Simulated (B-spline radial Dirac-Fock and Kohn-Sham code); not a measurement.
Level of theory: Dirac-Fock energy differences between relaxed states, corrected for Breit and QED terms; an atomic code on a B-spline grid. Free atoms and ions in their tabulated ground configurations, energies from the vacuum level.

Question: Order these levels by binding energy, lowest first.
A. Ru⁺ 3d5/2
B. Rb⁶⁺ 3p1/2
C. Rn²⁺ 5s
D. V⁷⁺ 3s
E. Np⁴⁺ 4f5/2
F. Cs³⁺ 4p1/2

Answer: D (206.3 eV), F (222.2 eV), C (243.5 eV), A (296.0 eV), B (350.2 eV), E (464.0 eV).

Values without a named source are computed, but for edge energies of neutral atoms, which are taken from tables.
